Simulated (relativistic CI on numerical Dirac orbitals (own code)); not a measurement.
# Calculated levels, Bk³⁹⁺

Method of calculation: Dirac-Coulomb-Breit CI, separate exchange-only KLI orbitals for each configuration, QED by a radiative potential, unscaled Slater integrals (own radial code, finite nucleus).

CI space (outside the closed core [Ar] 3d10): 4s2 4p6 4d10 4f12, 4s2 4p6 4d9 4f13, 4s2 4p6 4d10 4f11 5s, 4s2 4p6 4d8 4f14, 4s2 4p6 4d10 4f10 5s2, 4s2 4p6 4d10 4f11 5p, 4s2 4p5 4d10 4f13, 4s2 4p6 4d10 4f10 5s 5p, 4s2 4p6 4d10 4f11 5d, 4s2 4p6 4d10 4f10 5p2, 4s2 4p6 4d10 4f10 5s 5d, 4s2 4p6 4d9 4f12 5s, 4s2 4p6 4d9 4f11 5s2, 4s 4p6 4d10 4f13, 4s2 4p4 4d10 4f14, 4s2 4p6 4d10 4f11 5f, 4s2 4p6 4d8 4f13 5s, 4s2 4p6 4d9 4f12 5p, 4s2 4p6 4d10 4f11 6s, 4s2 4p6 4d10 4f11 5g, 4s2 4p5 4d9 4f14, 4s2 4p6 4d10 4f11 6p, 4s2 4p6 4d10 4f11 6d, 4s2 4p6 4d8 4f13 5d, 4s2 4p5 4d10 4f12 5s, 4p6 4d10 4f14, 4s2 4p6 4d10 4f11 7s, 4s 4p6 4d9 4f14, 4s2 4p4 4d10 4f13 5s, 4s 4p6 4d10 4f12 5s, 4s 4p5 4d10 4f14, 4s 4p5 4d10 4f13 5s, 4p6 4d10 4f13 5s, 4s 4p6 4d10 4f12 6s. Levels of other configurations are missing.

The lowest level is 4s2 4p6 4d10 4f12 3H_6, with 95 % of that term; Hund's rules for 4s2 4p6 4d10 4f12 give 3H with J = 6, in agreement.

| No. | Configuration | Term | J | E (eV) | % | Next component (%) | jj configuration (%) |
| --- | --- | --- | --- | --- | --- | --- | --- |
| 1 | 4s2 4p6 4d10 4f12 | 3H | 6 | 0.000 | 95 | 5 1I | 4f7/2^6 (98) |
| 2 | 4s2 4p6 4d10 4f12 | 3F | 4 | 1.674 | 60 | 36 1G | 4f7/2^6 (100) |
| 3 | 4s2 4p6 4d10 4f12 | 1D | 2 | 7.838 | 53 | 24 3P | 4f7/2^6 (97) |
| 4 | 4s2 4p6 4d10 4f12 | 3H | 5 | 15.547 | 100 |  | 4f5/2^5 4f7/2^7 (100) |
| 5 | 4s2 4p6 4d10 4f12 | 1G | 4 | 17.581 | 36 | 36 3F | 4f5/2^5 4f7/2^7 (99) |
| 6 | 4s2 4p6 4d10 4f12 | 3P | 0 | 17.765 | 64 | 36 1S | 4f7/2^6 (95) |
| 7 | 4s2 4p6 4d10 4f12 | 3F | 3 | 18.147 | 100 |  | 4f5/2^5 4f7/2^7 (100) |
| 8 | 4s2 4p6 4d10 4f12 | 3P | 2 | 23.725 | 58 | 42 3F | 4f5/2^5 4f7/2^7 (93) |
| 9 | 4s2 4p6 4d10 4f12 | 1I | 6 | 25.513 | 95 | 5 3H | 4f5/2^5 4f7/2^7 (98) |
| 10 | 4s2 4p6 4d10 4f12 | 3P | 1 | 27.584 | 100 |  | 4f5/2^5 4f7/2^7 (100) |
| 11 | 4s2 4p6 4d10 4f12 | 3H | 4 | 32.818 | 68 | 28 1G | 4f5/2^4 4f7/2^8 (99) |
| 12 | 4s2 4p6 4d10 4f12 | 1D | 2 | 38.461 | 46 | 35 3F | 4f5/2^4 4f7/2^8 (95) |
| 13 | 4s2 4p6 4d10 4f12 | 1S | 0 | 51.880 | 64 | 36 3P | 4f5/2^4 4f7/2^8 (95) |
| 14 | 4s2 4p6 4d10 4f11 5s | 5I° | 8 | 254.306 | 82 | 17 3K° | 4f7/2^5 5s (94) |
| 15 | 4s2 4p6 4d10 4f11 5s | 3I° | 7 | 256.611 | 56 | 23 5I° | 4f7/2^5 5s (95) |
| 16 | 4s2 4p6 4d10 4f11 5s | 3G° | 5 | 259.504 | 45 | 38 5F° | 4f7/2^5 5s (98) |
| 17 | 4s2 4p6 4d10 4f11 5s | 3F° | 4 | 260.758 | 24 | 24 3G° | 4f7/2^5 5s (98) |
| 18 | 4s2 4p6 4d10 4f11 5s | 3H° | 6 | 261.210 | 50 | 38 5G° | 4f7/2^5 5s (94) |
| 19 | 4s2 4p6 4d10 4f11 5s | 1H° | 5 | 262.590 | 27 | 26 3H° | 4f7/2^5 5s (93) |
| 20 | 4s2 4p6 4d10 4f11 5s | 3P° | 2 | 262.690 | 39 | 22 3D° | 4f7/2^5 5s (97) |
| 21 | 4s2 4p6 4d10 4f11 5s | 3D° | 1 | 263.358 | 40 | 23 1P° | 4f7/2^5 5s (99) |
| 22 | 4s2 4p6 4d10 4f11 5s | 3D° | 3 | 268.160 | 60 | 13 5F° | 4f7/2^5 5s (91) |
| 23 | 4s2 4p6 4d10 4f11 5s | 3D° | 2 | 268.948 | 33 | 31 1D° | 4f7/2^5 5s (90) |
| 24 | 4s2 4p6 4d10 4f11 5s | 5I° | 7 | 270.105 | 70 | 25 3I° | 4f5/2^5 4f7/2^6 5s (96) |
| 25 | 4s2 4p6 4d10 4f11 5s | 5I° | 6 | 270.929 | 53 | 38 3I° | 4f5/2^5 4f7/2^6 5s (96) |
| 26 | 4s2 4p6 4d10 4f11 5s | 3F° | 4 | 270.953 | 44 | 19 5D° | 4f7/2^5 5s (88) |
| 27 | 4s2 4p6 4d10 4f11 5s | 3F° | 3 | 272.006 | 27 | 23 1F° | 4f7/2^5 5s (89) |
| 28 | 4s2 4p6 4d10 4f11 5s | 5F° | 5 | 274.630 | 37 | 24 3H° | 4f5/2^5 4f7/2^6 5s (97) |
| 29 | 4s2 4p6 4d10 4f11 5s | 3H° | 4 | 274.691 | 32 | 24 5F° | 4f5/2^5 4f7/2^6 5s (96) |
| 30 | 4s2 4p6 4d10 4f11 5s | 5G° | 6 | 275.675 | 42 | 28 3H° | 4f5/2^5 4f7/2^6 5s (95) |

Energies count from the lowest computed level; ° marks odd parity. Filled j subshells are mostly left out of the jj labels.

The mean weight of the leading LS term, summed over parents, in these 30 levels is 57 %, and that of the leading jj configuration (from the same eigenvectors) 96 %, so jj coupling describes them better and the LS labels are nominal.

At this charge energies of transitions that change n are usually good to better than 1 %, and those within a shell (Δn = 0) to a few per cent. Terms inside the open d or f shell come out 10 to 20 % too wide with unscaled integrals.

LS names give the leading component of a level, which can be under half, so a name can repeat, a term be missing and a line seem to break the LS rules.

The calculation behind this needed 14 s (wall time) on one thread (processor not recorded).
